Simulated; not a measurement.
`OB([SiH3])CI` + HBr → `BrCI` + `OB[SiH3]`  (substitution at a C–B bond)

Isolated molecules relaxed with PBE0-D4/def2-TZVP; ΔE leaves out vibrations. CCSD(T)/CBS is the MP2 limit (def2-TZVPP, def2-QZVPP) plus CCSD(T) − MP2 in def2-TZVPP, frozen cores. DFT in def2-TZVPP. B3LYP here is the variant with VWN-RPA as its local correlation; programs differ in this. def2 core potentials past Kr. For Br, I outer-core shells are correlated without core-valence functions, which leaves a few kJ/mol of doubt a bond. Scalar relativity is left out up to krypton. One conformer a species, not always the lowest.

| level | ΔE (kJ/mol) | difference from CCSD(T)/CBS |
| --- | --- | --- |
| PBE0-D4 | 94.6 | 2.1 |
| B3LYP-D4 | 88.8 | -3.7 |
| ωB97M-V | 92.3 | -0.2 |
| PBE | 85.1 | -7.4 |
| PBE0 | 89.3 | -3.2 |
| B3LYP | 79.7 | -12.8 |
| HF/def2-TZVPP | 81.0 | -11.5 |
| SCS-MP2/def2-TZVPP | 86.2 | -6.3 |
| CCSD(T)/def2-TZVPP | 93.1 | 0.6 |
| HF/CBS(def2) | 80.4 | -12.1 |
| CCSD(T)/CBS | 92.5 | 0 |

Largest T1 diagnostic among the species: 0.014.

From PBE to PBE0 (25 % exact exchange), in def2-TZVPP and without D4, ΔE moves by +4.2 kJ/mol. The D4 term adds +9.0 kJ/mol with B3LYP and +5.3 kJ/mol with PBE0; it sums over pairs of atoms, weighted by their polarisabilities, and B3LYP, whose exchange is more repulsive, gets the larger term.

CCSD(T)/CBS has its own doubt, a few kJ/mol and more with outer-core shells, so smaller differences from it don't rank the levels.

Wall times of runs on species here (2 to 11 atoms): PBE0-D4/def2-TZVPP single point (4 runs), 0.5 to 3.8 s each on 2 to 4 threads; CCSD(T)/def2-QZVPP single point, 6.5 s on 2 threads; MP2/def2-QZVPP single point (3 runs), 11 to 28 s each on 2 to 4 threads; PBE0-D4/def2-TZVP vibrational analysis (3 runs), 3.5 to 57 s each on 2 threads. They ran on AMD EPYC 7R13 or Arm Neoverse V1 (where recorded). Some hosts were shared, so the times are rough. The program was a development build.
